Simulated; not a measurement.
Species: Mo III. Configuration: [Ar] 3d10 4s1.75 4p6 4d4 5p0.25 (fractional occupations, a model configuration).

Method: scalar-relativistic Kohn-Sham, exchange-only r2SCAN, spin-polarised, spherical densities, finite nucleus; open shells are filled with parallel spins first (spin-orbit coupling, left out, can overturn this in heavy ions); meta-GGA in the generalised Kohn-Sham scheme; Fermi nuclear charge, rms radius 4.4091 fm; computed with a radial shooting solver on a logarithmic mesh with Libxc functionals.

Energy parts (eV):
part                   energy
total             -110091.356
kinetic            113567.689
electron-nucleus  -264616.092
Hartree             44260.475
exchange            -3303.427

Orbitals (lengths in bohr, moments of r in powers of bohr):
orbital  occ.  eigenvalue (eV)      <r^4>   <1/r>
1s up       1        -19887.00  7.225e-06   43.54
1s down     1        -19886.97  7.225e-06   43.54
2s up       1        -2838.716   0.001335   9.821
2s down     1        -2837.961   0.001335   9.823
2p up       3        -2537.070  0.0009596   9.532
2p down     3        -2536.510  0.0009590   9.533
3s up       1        -505.3967    0.06803   3.378
3s down     1        -505.0734    0.06792   3.377
3p up       3        -405.4294    0.07551   3.207
3p down     3        -405.0221    0.07526   3.206
3d up       5        -243.3758    0.08386   2.967
3d down     5        -242.6692    0.08304   2.967
4s up       1         -87.3658      2.937   1.219
4s down  0.75         -83.0087      2.848   1.233
4p up       3         -60.5370      4.675   1.086
4p down     3         -55.7702      4.504   1.102
4d up       4         -22.7356      20.39  0.7866
4d down     0         -17.2057      23.33  0.7945
5p up    0.25         -12.7369      288.2  0.3628

The highest occupied level is 5p up at -12.737 eV. The configuration is held as typed, so some empty levels lie below it. The electron density at the nucleus is 9.259e+04 e/bohr^3 (large components only). Spin moment in Bohr magnetons: 4.5. Summed over all electrons, <r^2> = 33.50 bohr^2, which gives a Langevin (diamagnetic) susceptibility term of -26.5 x 10^-6 cm^3/mol. The density falls to 0.001 e/bohr^3 at r = 3.76 bohr. The spin density at the nucleus is 29.23 e/bohr^3 (1s 0.30, 2s -1.24, 3s 1.25, 4s 28.92).

The calculation behind this took 0.18 s on one thread (processor not recorded).
